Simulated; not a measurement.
Input (HF/def2-TZVP):

Input:
```yaml
crystal:
  periodic: [false, false, false]
  atoms:
    - {symbol: Hf, position_ang: [0.12228311, -0.00523979, -0.02792606]}
    - {symbol: F, position_ang: [-0.69893607, 1.39751621, -1.06527194]}
    - {symbol: F, position_ang: [-0.27932883, -1.35559791, 1.28868040]}
basis:
  gaussian:
    orbitals: def2-TZVP
hamiltonian:
  xc: {name: HF}
magnetization: {spin_polarized: true, initial_magnetization: 2}
relax: {f_tol: 0.003, max_steps: 100}
```

Output:

```
Functional definition: HF
integrals: 0.03 GiB planned
894 factors; their error is unknown
mean field: 0.22 GiB planned
mean field evaluation 1: about -6704.8483 eV, gradient 3.2e1 eV
mean field evaluation 2: about -6707.0614 eV, gradient 2.7e1 eV
mean field evaluation 4: about -6709.0705 eV, gradient 1.1e0 eV
mean field evaluation 8: about -6709.0939 eV, gradient 6.3e-2 eV
mean field evaluation 16: about -6709.2453 eV, gradient 3.4e-5 eV
mean field evaluation 32: about -6709.2422 eV, gradient 6.8e-3 eV
mean field evaluation 64: about -6709.1121 eV, gradient 2.6e0 eV
mean field evaluation 96: about -6708.9668 eV, gradient 2.6e0 eV
mean field -6709.24533811 eV, -246.5602184858 hartree, gradient 6.0e-6 eV, S^2 2.004423; 4 other end points of the search recorded, 0 dependent functions left out
the calculation of the forces begins
reference -6709.24533811 eV, -246.5602184858 hartree; 16, 14 occupied and 86, 88 virtual orbitals, 894 factors
relax step   1: F+E_penalty+E_count = -6709.24533811 eV  Δ(F+E_penalty+E_count) = +0.000e0 eV  max|allowed force component| = 4.943e-2 eV/Å  Δτ_max = 0.0000 Å  (237 SCF iters, accepted)
these checks for a lower state are left out or cut short: starts, cluster_reference, orbital_swaps, neighbouring_geometries, increment
integrals: 0.03 GiB planned
894 factors; their error is unknown
mean field: 0.22 GiB planned
mean field evaluation 128: about -6709.2456 eV, gradient 1.1e-5 eV
mean field -6709.24557512 eV, -246.5602271956 hartree, gradient 6.7e-6 eV, S^2 2.004406; 0 other end points of the search recorded, 0 dependent functions left out
the calculation of the forces begins
reference -6709.24557512 eV, -246.5602271956 hartree; 16, 14 occupied and 86, 88 virtual orbitals, 894 factors
relax step   2: F+E_penalty+E_count = -6709.24557512 eV  Δ(F+E_penalty+E_count) = -2.370e-4 eV  max|allowed force component| = 1.303e-2 eV/Å  Δτ_max = 0.0053 Å  (56 SCF iters, accepted)
these checks for a lower state are left out or cut short: starts, cluster_reference, orbital_swaps, neighbouring_geometries, increment
integrals: 0.03 GiB planned
894 factors; their error is unknown
mean field: 0.22 GiB planned
mean field -6709.24579315 eV, -246.5602352080 hartree, gradient 5.9e-6 eV, S^2 2.004373; 0 other end points of the search recorded, 0 dependent functions left out
the calculation of the forces begins
reference -6709.24579315 eV, -246.5602352080 hartree; 16, 14 occupied and 86, 88 virtual orbitals, 894 factors
relax step   3: F+E_penalty+E_count = -6709.24579315 eV  Δ(F+E_penalty+E_count) = -2.180e-4 eV  max|allowed force component| = 1.774e-2 eV/Å  Δτ_max = 0.0101 Å  (60 SCF iters, accepted)
these checks for a lower state are left out or cut short: starts, cluster_reference, orbital_swaps, neighbouring_geometries, increment
integrals: 0.03 GiB planned
894 factors; their error is unknown
mean field: 0.22 GiB planned
mean field -6709.24584494 eV, -246.5602371114 hartree, gradient 4.9e-6 eV, S^2 2.004356; 0 other end points of the search recorded, 0 dependent functions left out
the calculation of the forces begins
reference -6709.24584494 eV, -246.5602371114 hartree; 16, 14 occupied and 86, 88 virtual orbitals, 894 factors
relax step   4: F+E_penalty+E_count = -6709.24584494 eV  Δ(F+E_penalty+E_count) = -5.180e-5 eV  max|allowed force component| = 5.435e-3 eV/Å  Δτ_max = 0.0051 Å  (56 SCF iters, accepted)
these checks for a lower state are left out or cut short: starts, cluster_reference, orbital_swaps, neighbouring_geometries, increment
integrals: 0.03 GiB planned
894 factors; their error is unknown
mean field: 0.22 GiB planned
mean field evaluation 160: about -6709.2458 eV, gradient 2.7e-5 eV
mean field -6709.24584707 eV, -246.5602371898 hartree, gradient 6.9e-6 eV, S^2 2.004355; 0 other end points of the search recorded, 0 dependent functions left out
the calculation of the forces begins
reference -6709.24584707 eV, -246.5602371898 hartree; 16, 14 occupied and 86, 88 virtual orbitals, 894 factors
relax step   5: F+E_penalty+E_count = -6709.24584707 eV  Δ(F+E_penalty+E_count) = -2.132e-6 eV  max|allowed force component| = 1.133e-4 eV/Å  Δτ_max = 0.0003 Å  (61 SCF iters, accepted)
integrals: 0.03 GiB planned
894 factors; their error is unknown
mean field: 0.22 GiB planned
mean field evaluation 192: about -6709.2458 eV, gradient 2.1e-6 eV
mean field evaluation 224: about -6709.2073 eV, gradient 7.5e-1 eV
mean field evaluation 256: about -6709.2373 eV, gradient 5.1e-1 eV
mean field evaluation 288: about -6709.2458 eV, gradient 1.7e-4 eV
mean field -6709.24584707 eV, -246.5602371898 hartree, gradient 6.9e-6 eV, S^2 2.004355; 5 other end points of the search recorded, 0 dependent functions left out
the calculation of the forces begins
reference -6709.24584707 eV, -246.5602371898 hartree; 16, 14 occupied and 86, 88 virtual orbitals, 894 factors
Total energy: -6709.24584707 eV, -246.5602371898 hartree
Atom 0 at     0.142313    -0.006098    -0.032500 Å, force     0.000113    -0.000005    -0.000026 eV/Å
Atom 1 at    -0.707685     1.389637    -1.055881 Å, force    -0.000070     0.000091    -0.000062 eV/Å
Atom 2 at    -0.290610    -1.346860     1.283864 Å, force    -0.000043    -0.000086     0.000088 eV/Å
Dipole moment:     0.204941    -0.008782    -0.046803 e Å
```

This is an excited triplet: at this geometry the singlet lies 0.63 eV lower at RI-MP2/CBS(def2-TZVPPD,def2-QZVPPD)+[CCSD(T)-MP2]/def2-TZVPPD.
